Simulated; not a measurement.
Molecular dynamics of C3H11AlS

Input file:

```yaml
crystal:
  periodic: [false, false, false]
  atoms:
    - { symbol: Al, position_ang: [-0.007376, -0.23839, -0.211422] }
    - { symbol: S, position_ang: [2.428444, 0.362093, -0.291213] }
    - { symbol: C, position_ang: [-0.110173, -2.156913, 0.247906] }
    - { symbol: C, position_ang: [-0.967912, 0.644813, -1.697209] }
    - { symbol: H, position_ang: [1.277137, 0.767044, 0.750439] }
    - { symbol: C, position_ang: [-0.08119, 0.952894, 1.556637] }
    - { symbol: H, position_ang: [2.223278, 1.506717, -1.004276] }
    - { symbol: H, position_ang: [0.567746, -2.441193, 1.08007] }
    - { symbol: H, position_ang: [-1.140279, -2.441582, 0.555678] }
    - { symbol: H, position_ang: [0.152809, -2.794778, -0.622977] }
    - { symbol: H, position_ang: [-0.714849, 0.183187, -2.675811] }
    - { symbol: H, position_ang: [-0.743503, 1.729691, -1.777012] }
    - { symbol: H, position_ang: [-2.069586, 0.551098, -1.575707] }
    - { symbol: H, position_ang: [0.377461, 0.600934, 2.502878] }
    - { symbol: H, position_ang: [-0.021837, 2.059652, 1.518542] }
    - { symbol: H, position_ang: [-1.170072, 0.714931, 1.643477] }
basis:
  gaussian: { orbitals: def2-SVP }
hamiltonian:
  xc: blyp
md:
  timestep: 0.5
  n_steps: 200
  ensemble: nve
  temperature: 300.0
  initial_velocities: maxwell_boltzmann
  seed: 4666
```

Command:

```bash
$ dft run input.yaml --threads 4 --pin off --max-ram 5120MiB --backend cpu --events-out ev --progress --plain --runs-dir out
```

It starts at the highest image of a converged band, a first-order saddle point between two minima.

Output, in part (one step line in 3, the closing report, with atoms numbered from 0):

```
md step     0: t =     0.00 fs  T =   300.0 K  F+E_penalty+E_count = -20712.45422212 eV  E_kin = 0.542892 eV  conserved = -20711.91133012 eV  (30 SCF iters)
md step     3: t =     1.50 fs  T =   257.2 K  F+E_penalty+E_count = -20712.37567696 eV  E_kin = 0.465368 eV  conserved = -20711.91030908 eV  (30 SCF iters)
md step     6: t =     3.00 fs  T =   196.9 K  F+E_penalty+E_count = -20712.26559960 eV  E_kin = 0.356297 eV  conserved = -20711.90930229 eV  (31 SCF iters)
md step     9: t =     4.50 fs  T =   183.9 K  F+E_penalty+E_count = -20712.24295303 eV  E_kin = 0.332760 eV  conserved = -20711.91019335 eV  (32 SCF iters)
md step    12: t =     6.00 fs  T =   169.1 K  F+E_penalty+E_count = -20712.21639957 eV  E_kin = 0.306055 eV  conserved = -20711.91034409 eV  (32 SCF iters)
md step    15: t =     7.50 fs  T =   140.5 K  F+E_penalty+E_count = -20712.16369283 eV  E_kin = 0.254300 eV  conserved = -20711.90939280 eV  (32 SCF iters)
md step    18: t =     9.00 fs  T =   158.1 K  F+E_penalty+E_count = -20712.19535933 eV  E_kin = 0.286113 eV  conserved = -20711.90924638 eV  (31 SCF iters)
md step    21: t =    10.50 fs  T =   229.5 K  F+E_penalty+E_count = -20712.32565533 eV  E_kin = 0.415294 eV  conserved = -20711.91036139 eV  (31 SCF iters)
md step    24: t =    12.00 fs  T =   284.2 K  F+E_penalty+E_count = -20712.42491644 eV  E_kin = 0.514326 eV  conserved = -20711.91059046 eV  (31 SCF iters)
md step    27: t =    13.50 fs  T =   307.2 K  F+E_penalty+E_count = -20712.46583072 eV  E_kin = 0.555941 eV  conserved = -20711.90989012 eV  (31 SCF iters)
md step    30: t =    15.00 fs  T =   339.5 K  F+E_penalty+E_count = -20712.52495861 eV  E_kin = 0.614446 eV  conserved = -20711.91051252 eV  (31 SCF iters)
md step    33: t =    16.50 fs  T =   354.1 K  F+E_penalty+E_count = -20712.55166108 eV  E_kin = 0.640739 eV  conserved = -20711.91092224 eV  (31 SCF iters)
md step    36: t =    18.00 fs  T =   341.8 K  F+E_penalty+E_count = -20712.52821213 eV  E_kin = 0.618548 eV  conserved = -20711.90966377 eV  (31 SCF iters)
md step    39: t =    19.50 fs  T =   379.4 K  F+E_penalty+E_count = -20712.59657056 eV  E_kin = 0.686663 eV  conserved = -20711.90990770 eV  (29 SCF iters)
md step    42: t =    21.00 fs  T =   456.8 K  F+E_penalty+E_count = -20712.73741879 eV  E_kin = 0.826580 eV  conserved = -20711.91083923 eV  (29 SCF iters)
md step    45: t =    22.50 fs  T =   507.8 K  F+E_penalty+E_count = -20712.82975839 eV  E_kin = 0.918973 eV  conserved = -20711.91078529 eV  (31 SCF iters)
md step    48: t =    24.00 fs  T =   536.9 K  F+E_penalty+E_count = -20712.88137009 eV  E_kin = 0.971567 eV  conserved = -20711.90980338 eV  (31 SCF iters)
md step    51: t =    25.50 fs  T =   604.5 K  F+E_penalty+E_count = -20713.00411116 eV  E_kin = 1.093992 eV  conserved = -20711.91011890 eV  (29 SCF iters)
md step    54: t =    27.00 fs  T =   686.8 K  F+E_penalty+E_count = -20713.15419734 eV  E_kin = 1.242813 eV  conserved = -20711.91138395 eV  (29 SCF iters)
md step    57: t =    28.50 fs  T =   703.9 K  F+E_penalty+E_count = -20713.18451508 eV  E_kin = 1.273853 eV  conserved = -20711.91066186 eV  (30 SCF iters)
md step    60: t =    30.00 fs  T =   698.9 K  F+E_penalty+E_count = -20713.17400398 eV  E_kin = 1.264714 eV  conserved = -20711.90929016 eV  (29 SCF iters)
md step    63: t =    31.50 fs  T =   752.5 K  F+E_penalty+E_count = -20713.27189127 eV  E_kin = 1.361688 eV  conserved = -20711.91020289 eV  (29 SCF iters)
md step    66: t =    33.00 fs  T =   809.9 K  F+E_penalty+E_count = -20713.37694884 eV  E_kin = 1.465652 eV  conserved = -20711.91129673 eV  (30 SCF iters)
md step    69: t =    34.50 fs  T =   803.0 K  F+E_penalty+E_count = -20713.36363245 eV  E_kin = 1.453210 eV  conserved = -20711.91042269 eV  (28 SCF iters)
md step    72: t =    36.00 fs  T =   791.4 K  F+E_penalty+E_count = -20713.34160427 eV  E_kin = 1.432151 eV  conserved = -20711.90945362 eV  (30 SCF iters)
md step    75: t =    37.50 fs  T =   836.1 K  F+E_penalty+E_count = -20713.42366068 eV  E_kin = 1.513048 eV  conserved = -20711.91061274 eV  (30 SCF iters)
md step    78: t =    39.00 fs  T =   869.2 K  F+E_penalty+E_count = -20713.48401519 eV  E_kin = 1.572895 eV  conserved = -20711.91112056 eV  (30 SCF iters)
md step    81: t =    40.50 fs  T =   858.4 K  F+E_penalty+E_count = -20713.46330415 eV  E_kin = 1.553469 eV  conserved = -20711.90983502 eV  (28 SCF iters)
md step    84: t =    42.00 fs  T =   880.9 K  F+E_penalty+E_count = -20713.50374983 eV  E_kin = 1.594148 eV  conserved = -20711.90960222 eV  (29 SCF iters)
md step    87: t =    43.50 fs  T =   951.2 K  F+E_penalty+E_count = -20713.63226150 eV  E_kin = 1.721415 eV  conserved = -20711.91084653 eV  (29 SCF iters)
md step    90: t =    45.00 fs  T =   986.1 K  F+E_penalty+E_count = -20713.69577318 eV  E_kin = 1.784404 eV  conserved = -20711.91136882 eV  (30 SCF iters)
md step    93: t =    46.50 fs  T =   953.4 K  F+E_penalty+E_count = -20713.63551144 eV  E_kin = 1.725308 eV  conserved = -20711.91020393 eV  (30 SCF iters)
md step    96: t =    48.00 fs  T =   925.4 K  F+E_penalty+E_count = -20713.58456572 eV  E_kin = 1.674618 eV  conserved = -20711.90994802 eV  (29 SCF iters)
md step    99: t =    49.50 fs  T =   922.6 K  F+E_penalty+E_count = -20713.58018951 eV  E_kin = 1.669525 eV  conserved = -20711.91066437 eV  (30 SCF iters)
md step   102: t =    51.00 fs  T =   902.5 K  F+E_penalty+E_count = -20713.54361199 eV  E_kin = 1.633260 eV  conserved = -20711.91035149 eV  (30 SCF iters)
md step   105: t =    52.50 fs  T =   881.7 K  F+E_penalty+E_count = -20713.50514819 eV  E_kin = 1.595484 eV  conserved = -20711.90966436 eV  (29 SCF iters)
md step   108: t =    54.00 fs  T =   906.6 K  F+E_penalty+E_count = -20713.55033662 eV  E_kin = 1.640625 eV  conserved = -20711.90971167 eV  (29 SCF iters)
md step   111: t =    55.50 fs  T =   972.0 K  F+E_penalty+E_count = -20713.66968307 eV  E_kin = 1.758951 eV  conserved = -20711.91073177 eV  (28 SCF iters)
md step   114: t =    57.00 fs  T =  1011.5 K  F+E_penalty+E_count = -20713.74155827 eV  E_kin = 1.830507 eV  conserved = -20711.91105124 eV  (28 SCF iters)
md step   117: t =    58.50 fs  T =  1003.5 K  F+E_penalty+E_count = -20713.72631192 eV  E_kin = 1.815890 eV  conserved = -20711.91042216 eV  (29 SCF iters)
md step   120: t =    60.00 fs  T =   982.5 K  F+E_penalty+E_count = -20713.68858622 eV  E_kin = 1.778041 eV  conserved = -20711.91054478 eV  (28 SCF iters)
md step   123: t =    61.50 fs  T =   948.8 K  F+E_penalty+E_count = -20713.62725086 eV  E_kin = 1.716902 eV  conserved = -20711.91034845 eV  (29 SCF iters)
md step   126: t =    63.00 fs  T =   914.4 K  F+E_penalty+E_count = -20713.56468513 eV  E_kin = 1.654788 eV  conserved = -20711.90989740 eV  (29 SCF iters)
md step   129: t =    64.50 fs  T =   909.9 K  F+E_penalty+E_count = -20713.55632265 eV  E_kin = 1.646571 eV  conserved = -20711.90975161 eV  (29 SCF iters)
md step   132: t =    66.00 fs  T =   946.0 K  F+E_penalty+E_count = -20713.62196966 eV  E_kin = 1.711873 eV  conserved = -20711.91009678 eV  (29 SCF iters)
md step   135: t =    67.50 fs  T =   998.4 K  F+E_penalty+E_count = -20713.71728266 eV  E_kin = 1.806670 eV  conserved = -20711.91061236 eV  (28 SCF iters)
md step   138: t =    69.00 fs  T =  1037.0 K  F+E_penalty+E_count = -20713.78710313 eV  E_kin = 1.876622 eV  conserved = -20711.91048107 eV  (30 SCF iters)
md step   141: t =    70.50 fs  T =  1063.8 K  F+E_penalty+E_count = -20713.83590800 eV  E_kin = 1.925076 eV  conserved = -20711.91083218 eV  (30 SCF iters)
md step   144: t =    72.00 fs  T =  1058.9 K  F+E_penalty+E_count = -20713.82716635 eV  E_kin = 1.916310 eV  conserved = -20711.91085669 eV  (30 SCF iters)
md step   147: t =    73.50 fs  T =  1020.1 K  F+E_penalty+E_count = -20713.75640423 eV  E_kin = 1.846076 eV  conserved = -20711.91032810 eV  (29 SCF iters)
md step   150: t =    75.00 fs  T =   979.0 K  F+E_penalty+E_count = -20713.68177565 eV  E_kin = 1.771691 eV  conserved = -20711.91008515 eV  (30 SCF iters)
md step   153: t =    76.50 fs  T =   954.2 K  F+E_penalty+E_count = -20713.63672416 eV  E_kin = 1.726759 eV  conserved = -20711.90996482 eV  (32 SCF iters)
md step   156: t =    78.00 fs  T =   948.6 K  F+E_penalty+E_count = -20713.62702090 eV  E_kin = 1.716656 eV  conserved = -20711.91036517 eV  (32 SCF iters)
md step   159: t =    79.50 fs  T =   941.0 K  F+E_penalty+E_count = -20713.61320040 eV  E_kin = 1.702911 eV  conserved = -20711.91028892 eV  (32 SCF iters)
md step   162: t =    81.00 fs  T =   939.2 K  F+E_penalty+E_count = -20713.60965786 eV  E_kin = 1.699674 eV  conserved = -20711.90998398 eV  (31 SCF iters)
md step   165: t =    82.50 fs  T =   959.3 K  F+E_penalty+E_count = -20713.64658480 eV  E_kin = 1.736054 eV  conserved = -20711.91053093 eV  (31 SCF iters)
md step   168: t =    84.00 fs  T =   968.5 K  F+E_penalty+E_count = -20713.66340808 eV  E_kin = 1.752683 eV  conserved = -20711.91072547 eV  (31 SCF iters)
md step   171: t =    85.50 fs  T =   947.7 K  F+E_penalty+E_count = -20713.62556552 eV  E_kin = 1.714926 eV  conserved = -20711.91063968 eV  (31 SCF iters)
md step   174: t =    87.00 fs  T =   905.5 K  F+E_penalty+E_count = -20713.54881600 eV  E_kin = 1.638710 eV  conserved = -20711.91010575 eV  (32 SCF iters)
md step   177: t =    88.50 fs  T =   878.8 K  F+E_penalty+E_count = -20713.50028014 eV  E_kin = 1.590323 eV  conserved = -20711.90995741 eV  (32 SCF iters)
md step   180: t =    90.00 fs  T =   874.3 K  F+E_penalty+E_count = -20713.49280541 eV  E_kin = 1.582160 eV  conserved = -20711.91064584 eV  (32 SCF iters)
md step   183: t =    91.50 fs  T =   855.0 K  F+E_penalty+E_count = -20713.45754555 eV  E_kin = 1.547200 eV  conserved = -20711.91034585 eV  (31 SCF iters)
md step   186: t =    93.00 fs  T =   837.6 K  F+E_penalty+E_count = -20713.42572605 eV  E_kin = 1.515820 eV  conserved = -20711.90990561 eV  (32 SCF iters)
md step   189: t =    94.50 fs  T =   854.8 K  F+E_penalty+E_count = -20713.45686193 eV  E_kin = 1.546932 eV  conserved = -20711.90992979 eV  (32 SCF iters)
md step   192: t =    96.00 fs  T =   902.4 K  F+E_penalty+E_count = -20713.54356457 eV  E_kin = 1.633058 eV  conserved = -20711.91050609 eV  (32 SCF iters)
md step   195: t =    97.50 fs  T =   937.4 K  F+E_penalty+E_count = -20713.60723255 eV  E_kin = 1.696365 eV  conserved = -20711.91086737 eV  (32 SCF iters)
md step   198: t =    99.00 fs  T =   933.2 K  F+E_penalty+E_count = -20713.59914724 eV  E_kin = 1.688810 eV  conserved = -20711.91033689 eV  (33 SCF iters)
md step   200: t =   100.00 fs  T =   922.3 K  F+E_penalty+E_count = -20713.57925702 eV  E_kin = 1.669059 eV  conserved = -20711.91019757 eV  (31 SCF iters)
Total energy: -20713.57969079 eV, -761.2100134680 hartree
Atom 0 at     0.344171    -0.691617    -1.036820 Å, force     0.454651     0.179370     1.090119 eV/Å
Atom 1 at     2.495224     0.114615    -0.571753 Å, force    -1.153551     0.380398    -1.083925 eV/Å
Atom 2 at    -0.221333    -2.237167     0.137354 Å, force     0.024586    -0.108890     0.049668 eV/Å
Atom 3 at    -1.028206     0.580787    -1.702628 Å, force     0.266861     0.087089     0.439680 eV/Å
Atom 4 at    -1.380790     3.049858     3.866896 Å, force     0.136076    -0.433048    -0.423669 eV/Å
Atom 5 at    -0.576847     2.334934     3.553624 Å, force    -0.298451     0.596685     0.994342 eV/Å
Atom 6 at     2.276870     1.231440    -1.412924 Å, force     0.247294    -0.769209     0.641089 eV/Å
Atom 7 at     0.242156    -1.998561     1.129205 Å, force     0.156882    -0.200253    -0.218266 eV/Å
Atom 8 at    -1.325470    -2.177637     0.361546 Å, force     0.416917    -0.215253    -0.438181 eV/Å
Atom 9 at     0.075137    -3.300696    -0.137039 Å, force    -0.305427     0.826691     0.196845 eV/Å
Atom 10 at    -0.980350     0.869420    -2.768791 Å, force    -0.132699     0.119253    -0.003456 eV/Å
Atom 11 at    -0.950563     1.490605    -1.053856 Å, force     0.262476    -0.003761    -0.353399 eV/Å
Atom 12 at    -2.025252     0.191741    -1.434190 Å, force    -0.241256    -0.296858    -0.321105 eV/Å
Atom 13 at    -0.628593     1.412648     4.135234 Å, force    -0.263932    -0.473282     0.170430 eV/Å
Atom 14 at    -0.516844     2.126161     2.499876 Å, force    -0.410508    -0.167680    -1.032628 eV/Å
Atom 15 at     0.367121     2.794850     3.812246 Å, force     0.840081     0.478749     0.292457 eV/Å
Dipole moment:    -0.289317    -0.008240    -0.228557 e Å
```

The run went to its last step. The conserved energy stayed within 0.14 meV per atom of its start (net change 0.071 meV per atom), so the integration is sound. The kinetic energy rose, since the run started high on the potential surface and went downhill. It ends in pieces (C2H7AlS + CH4), so much of that is their flight and rotation, not heat. A run of 0.1 ps of so small a system gives no equilibrium averages. The orbitals stay closed-shell, which can raise the energy where a bond breaks towards radicals; this wasn't checked here.

Between its relaxed ends the band would form Al1–C6, S2–H5 and break H5–C6. These pairs go: Al1–C6 2.13 → 5.57 Å, S2–H5 1.60 → 6.58 Å, H5–C6 1.59 → 1.12 Å. In the last frame they stand as before the step (other bonds may differ from the relaxed reactants and products). Also parted: Al1–H5 1.89 → 6.40 Å. It ends as C2H7AlS + CH4. Pairs count as bonded within 1.25 times the sum of covalent radii (0.12 Å more for H–H).

Last frame:

```xyz
16
Properties=species:S:1:pos:R:3
Al 0.344 -0.692 -1.037
S 2.495 0.115 -0.572
C -0.221 -2.237 0.137
C -1.028 0.581 -1.703
H -1.381 3.050 3.867
C -0.577 2.335 3.554
H 2.277 1.231 -1.413
H 0.242 -1.999 1.129
H -1.325 -2.178 0.361
H 0.075 -3.301 -0.137
H -0.980 0.869 -2.769
H -0.951 1.491 -1.054
H -2.025 0.192 -1.434
H -0.629 1.413 4.135
H -0.517 2.126 2.500
H 0.367 2.795 3.812
```

The run took 8.5 min on 4 threads of Arm Neoverse N1 (shared host), peak memory 0.2 GiB.
